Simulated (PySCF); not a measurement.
Several orderings of computed values.

Each SMILES stands for a single optimised conformer of the isolated species, non-relativistic unless stated; the electronic structure was computed with PySCF and density fitting.

Dipoles, sizes and rotational constants follow the conformer. The torsions of the flexible species, by atom-mapped SMILES:
- `[CH3:1][C:2]([CH3:3])([CH3:4])[C:5](=[O:6])[OH:7]`: C1–C2–C5–O6 0°, H–O7–C5–C2 180°
- `[CH3:1][SiH2:2][PH2:3]`: H–P3–Si2–C1 77°, H–P3–Si2–C1 170°
- `[O:1]=[C:2]1[CH2:3][CH:4]([CH:5]2[CH2:6][CH2:7]2)[CH2:8]1`: C3–C4–C5–C6 -164°
- `[CH3:1][CH2:2][C@@H:3]([CH3:4])/[P:5]=[CH:6]\[F:7]`: C1–C2–C3–C4 175°, C2–C3–P5–C6 129°
- `[CH3:1][O:2][C:3](=[O:4])[CH:5]([CH3:6])[CH3:7]`: C1–O2–C3–O4 -1°, O2–C3–C5–C6 152°
- `[CH3:1][CH2:2]/[CH:3]=[CH:4]\[CH2:5][Cl:6]`: C1–C2–C3–C4 144°, C3–C4–C5–Cl6 80°
- `[CH2:1]=[CH:2][S:3][SiH2:4][C:5]#[C:6][SiH3:7]`: C1–C2–S3–Si4 5°, C2–S3–Si4–C5 -63°
- `[CH3:1][CH2:2][C@H:3]([O:4][CH3:5])[CH:6]([F:7])[F:8]`: C1–C2–C3–O4 -65°, C2–C3–O4–C5 162°, C2–C3–C6–F7 -46°
- `[CH2:1]=[C:2]([CH2:3][CH3:4])[C:5](=[O:6])[Cl:7]`: C1–C2–C3–C4 102°, C1–C2–C5–O6 177°
- `[SiH3:1][S:2][C:3]1=[CH:4][CH:5]=[CH:6][SiH2:7]1`: Si1–S2–C3–C4 0°
- `[CH:1]#[C:2][SiH2:3]/[CH:4]=[CH:5]/[S:6][SiH3:7]`: C2–Si3–C4–C5 1°, C4–C5–S6–Si7 -1°

The conformers of `OC[C@@]12C=CC[C@@H]1C2` aren't listed.

Question: Rank by smallest rotational constant, highest first (GFN2-xTB).
A. `C[SiH2]P`
B. `CC(C)(C)C(=O)O`
C. `COC(=O)C(C)C`
D. `O=C1CC(C2CC2)C1`
E. `CC[C@@H](C)/P=C\F`

Answer: A (2.979 GHz), B (2.010 GHz), C (1.521 GHz), E (1.287 GHz), D (1.010 GHz).

By how much do the two ends of that ranking differ?

By 1.969 GHz, between `C[SiH2]P` and `O=C1CC(C2CC2)C1`.

Question: Rank by HOMO–LUMO gap, highest first (CAM-B3LYP/def2-SVPD at GFN2-xTB geometries).
A. `C(/C=C\CCl)C`
B. `C[SiH2]P`
C. `COC(=O)C(C)C`
D. `CC[C@@H](C)/P=C\F`
E. `[SiH3]C1=C([SiH3])C(=S)C1`
F. `CC(C)(C)C(=O)O`
G. `FP(F)[SiH3]`

Answer: C (10.65 eV), F (10.42 eV), B (9.63 eV), A (9.29 eV), G (8.66 eV), D (8.17 eV), E (6.15 eV).

By how much do the two ends of that ranking differ?

By 4.50 eV, between `COC(=O)C(C)C` and `[SiH3]C1=C([SiH3])C(=S)C1`.

Question: Rank by electronic spatial extent ⟨r²⟩ about the centre of nuclear charge, highest first (CAM-B3LYP/def2-SVPD at GFN2-xTB geometries).
A. `CC/C=C\CCl`
B. `CC[C@@H](C)/P=C\F`
C. `C(#C[SiH3])[SiH2]SC=C`
D. `CC(C)(C)C(=O)O`
E. `[SiH3]C1=C([SiH3])C(=S)C1`

Answer: C (2021 bohr²), E (1666 bohr²), B (1063 bohr²), A (1027 bohr²), D (752 bohr²).

Question: Rank by lowest singlet excitation, highest first (TDDFT CAM-B3LYP/def2-SVPD at GFN2-xTB geometries).
A. `C=C(CC)C(=O)Cl`
B. `CC[C@H](OC)C(F)F`
C. `[SiH3]SC1=CC=C[SiH2]1`
D. `COC(=O)C(C)C`
E. `O=C1CC(C2CC2)C1`
F. `CC(C)(C)C(=O)O`
G. `OC[C@@]12C=CC[C@@H]1C2`
H. `C[SiH2]P`

Answer: B (7.71 eV), H (6.59 eV), G (6.48 eV), D (5.98 eV), F (5.85 eV), A (4.53 eV), E (4.26 eV), C (3.80 eV).

Question: Rank by dipole moment, highest first (CAM-B3LYP/def2-SVPD at GFN2-xTB geometries).
A. `C1=C[SiH2]C(S[SiH3])=C1`
B. `S([SiH2]C#C[SiH3])C=C`
C. `COC(=O)C(C)C`
D. `FP(F)[SiH3]`
E. `CC/C=C\CCl`
F. `[SiH3]C1=C([SiH3])C(=S)C1`
G. `C#C[SiH2]/C=C/S[SiH3]`

Answer: F (3.30 D), D (2.27 D), E (2.06 D), C (1.87 D), B (1.50 D), A (1.28 D), G (0.83 D).

Give the two extremes of that set in atomic units.

`C#C[SiH2]/C=C/S[SiH3]`: 0.33 au; `[SiH3]C1=C([SiH3])C(=S)C1`: 1.30 au.

Question: Rank by static isotropic polarisability, highest first (CAM-B3LYP/def2-SVPD at GFN2-xTB geometries).
A. `C1CC1C1CC(=O)C1`
B. `COC(=O)C(C)C`
C. `[SiH3]C1=C([SiH3])C(=S)C1`
D. `CC[C@@H](C)/P=C\F`
E. `FP(F)[SiH3]`
F. `CC/C=C\CCl`
G. `C1(S[SiH3])=CC=C[SiH2]1`

Answer: C (126.3 au), G (120.7 au), D (87.8 au), A (79.5 au), F (76.6 au), B (67.9 au), E (55.6 au).

Give the two extremes of that set as polarisability volumes in Å³.

`FP(F)[SiH3]`: 8.24 Å³; `[SiH3]C1=C([SiH3])C(=S)C1`: 18.71 Å³.

Cost: 14 timed runs behind this (TDDFT CAM-B3LYP/def2-SVPD; inputs of 7 to 18 atoms) took 14 s to 2.1 min of wall time each (median 62 s), on one thread of Arm Neoverse V1 or Intel Xeon at 2.5 GHz (where recorded). Some hosts were shared, so the times are rough.
